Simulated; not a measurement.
CsI, triplet, at the geometry of the source list (a higher spin typed on purpose: for a closed-shell molecule this is an excited state) (core potentials on Cs, I); WB97X/def2-SVP.

Starting point, a job that works:

Here is a job for the program.
Input:
```yaml
crystal:
  periodic: [false, false, false]
  atoms:
    - {symbol: Cs, position_ang: [-1.12140000, -0.79660000, -0.95550000]}
    - {symbol: I, position_ang: [1.12140000, 0.79660000, 0.95550000]}
basis:
  gaussian:
    orbitals: def2-SVP
hamiltonian:
  xc: {name: wB97X}
magnetization: {spin_polarized: true, initial_magnetization: 2}
```

It converges to -317.84263 Eh.

Edit:
```diff
   xc: {name: wB97X}
-magnetization: {spin_polarized: true, initial_magnetization: 2}
```

Task: What happens when this is run?

Result: The magnetization block was left out for an open shell. The run ends without an error, but with the wrong result: -317.99313 Eh against -317.84263 Eh for the correct input (-94.4 kcal/mol). Signs: <S^2> 0.00 in place of 2.00.

Edit:
```diff
 magnetization: {spin_polarized: true, initial_magnetization: 2}
+accuracy: tight
```

Task: What happens when this is run?

Result: accuracy has a value that isn't offered. The program stops before any SCF cycle: `Error: YAML parse error: error: line 12 column 1: unknown variant 'tight', expected one of low, medium, high`.

Edit:
Input:
```diff
   atoms:
-    - {symbol: Cs, position_ang: [-1.12140000, -0.79660000, -0.95550000]}
-    - {symbol: I, position_ang: [1.12140000, 0.79660000, 0.95550000]}
+    - {symbol: Cs, position_ang: [-2.11913888, -1.50535583, -1.80563331]}
+    - {symbol: I, position_ang: [2.11913888, 1.50535583, 1.80563331]}
 basis:
```

Task: Predict the outcome of the edited job.

Result: Coordinates in bohr were typed under position_ang. The run ends without an error, but with the wrong result: -317.85527 Eh against -317.84263 Eh for the correct input (-7.93 kcal/mol).

Edit:
Input:
```diff
   gaussian:
-    orbitals: def2-SVP
+    orbitals_basis: def2-SVP
 hamiltonian:
```

Task: What happens when this is run?

Result: A key is misspelt. The program stops before any SCF cycle: `Error: YAML parse error: error: line 8 column 5: unknown field 'orbitals_basis', expected one of orbitals, fitting, final_grid, nuclear_model, ghost_atoms, point_charges, symmetry_tolerance_ang, pivot_positions_ang, initial_orbitals, maximum_overlap, occupatio`.
